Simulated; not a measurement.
Np54+, 39 electrons, occupied as [Kr] 4d3.

Calculated with a radial shooting solver on a logarithmic mesh with Libxc functionals: scalar-relativistic Kohn-Sham, LB94 model potential, spin-polarised, spherical densities, finite nucleus; open shells are filled with parallel spins first (spin-orbit coupling, left out, can overturn this in heavy ions); Fermi nuclear charge, rms radius 5.7436 fm.

Energy parts (hartree):
kinetic: 31754.1999
electron-nucleus: -62983.1668
Hartree: 5045.3712
(The LB94 potential has no energy functional, so no total or exchange-correlation energy is given.)

Orbitals (lengths in bohr, moments of r in powers of bohr; r(90%) holds 90 % of the orbital's charge):
| orbital | occ. | eigenvalue (hartree) | <1/r> | r(90%) |
|---|---|---|---|---|
| 1s up | 1 | -4495.082 | 125.1 | 0.0249 |
| 1s down | 1 | -4495.089 | 125.1 | 0.0249 |
| 2s up | 1 | -932.2085 | 29.53 | 0.0879 |
| 2s down | 1 | -932.1578 | 29.53 | 0.0879 |
| 2p up | 3 | -790.7938 | 24.55 | 0.0860 |
| 2p down | 3 | -790.7551 | 24.55 | 0.0860 |
| 3s up | 1 | -313.4231 | 11.00 | 0.211 |
| 3s down | 1 | -313.3849 | 10.99 | 0.211 |
| 3p up | 3 | -273.9622 | 9.614 | 0.220 |
| 3p down | 3 | -273.9322 | 9.607 | 0.220 |
| 3d up | 5 | -241.1310 | 8.909 | 0.206 |
| 3d down | 5 | -241.0357 | 8.905 | 0.206 |
| 4s up | 1 | -145.9698 | 5.257 | 0.411 |
| 4s down | 1 | -145.7381 | 5.268 | 0.410 |
| 4p up | 3 | -131.5840 | 4.724 | 0.434 |
| 4p down | 3 | -131.3276 | 4.732 | 0.434 |
| 4d up | 3 | -118.6111 | 4.403 | 0.439 |
| 4d down | 0 | -118.3767 | 4.413 | 0.439 |

The highest occupied level is 4d up at -3227.6 eV. Summed over all electrons, <r^2> = 1.566 bohr^2, which gives a Langevin (diamagnetic) susceptibility term of -1.24 x 10^-6 cm^3/mol. The spin density at the nucleus is -91.5 e/bohr^3 (1s 10.6, 2s -115.2, 3s 182.8, 4s -169.6). For comparison, the ionisation energy in NIST's Atomic Spectra Database is 3255 eV (theoretical). In exact Kohn-Sham theory the highest level is minus the ionisation energy; the functional's error, spin-orbit coupling or QED terms that a run lacks, the filling of open shells and the uncertainty of a tabulated value can all part the two.

The run behind this took 0.36 s of wall time on one thread (processor not recorded).
